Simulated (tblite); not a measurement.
Q: What does the GFN2-xTB structure of `N#CCC[C@@H](F)[SiH3]` look like in three dimensions?

A: 
```
atom  x, y, z in Å
N1    -2.5550    1.7957    0.9500
C2    -2.2668    0.8682    0.3470
C3    -1.8743   -0.2842   -0.4222
C4    -0.4232   -0.1460   -0.9090
C5     0.5708   -0.1865    0.2436
F6     0.4955   -1.4466    0.8395
Si7    2.3983    0.1069   -0.2801
H8    -1.9673   -1.1748    0.2064
H9    -2.5563   -0.3834   -1.2714
H10   -0.2029   -0.9663   -1.5953
H11   -0.2974    0.7968   -1.4444
H12    0.2576    0.5155    1.0264
H13    2.4742    1.4761   -0.7879
H14    2.7108   -0.8635   -1.3291
H15    3.2316   -0.0999    0.8989
```

Orientation and origin are arbitrary. Atoms count from 1 in this order. The C–C distances run from 1.440 Å (C2–C3, drawn single) to 1.537 Å (C3–C4, drawn single), a spread of 0.097 Å. Si7 (SiH3 silicon) is tetrahedral (angles from 106.7° to 112.6°). Of the pairs four or more bonds apart, C2···H12 is among the closest relative to their van der Waals radii: 2.64 Å, 91 % of the sum of Bondi's values.

Bonds between heavy atoms (Å): N1≡C2 1.143, C2–C3 1.440, C3–C4 1.537, C4–C5 1.523, C5–F6 1.396, C5–Si7 1.924.

Computed geometry: GFN2-xTB, gas phase.

Point group: C1 (no symmetry element, even within 0.4 Å). Its GFN2-xTB frequencies are all real (lowest 49 cm⁻¹). One conformer, not necessarily the lowest (C2–C3–C4–C5 67°, C3–C4–C5–F6 64°).

Wall-clock times with 15 atoms in the input: GFN2-xTB harmonic vibrations run, 0.69 s; GFN2-xTB geometry optimisation, 1.3 s. They ran on one thread of Arm Neoverse N1. This isn't a like-for-like benchmark. The hosts were shared with other jobs, which can slow a run.
